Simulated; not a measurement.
The gradient vanishes at this geometry of MoH5 (point group C4v).

```xyz
6

Mo     0.0000     0.0000     0.2833
H      0.0000     0.0000     1.9914
H      1.4266     0.0000    -0.5687
H      0.0000     1.4266    -0.5687
H     -1.4266     0.0000    -0.5687
H      0.0000    -1.4266    -0.5687
```
Charge 0, spin multiplicity 2.

**Question.** A frequency calculation with PBE0-D3(BJ)/def2-TZVP with def2 ECPs, unrestricted as run follows. What does it show?

**Answer.** Saddle of order 2, 275i, 275i cm⁻¹. Harmonic wavenumbers (cm⁻¹): 275i, 275i, 680, 891, 891, 908 (the lowest ones). The lowest imaginary mode moves mainly H4, H6. Stepping along it and relaxing lowers the energy by 2.00 kcal/mol: the bonds are kept, in a shape that is five-coordinate with largest angles of 121° and 121° (that point against this one: sorted bond angles differing by up to 30°), and the point group is then C2v (minimum). The finite-difference Hessian keeps the D3 coordination weights fixed. At the final point <S²> = 0.76. Spin–orbit coupling is left out, which matters for heavy atoms. The multiplicity was held at 2; other spin states were not compared, and one may lie lower.
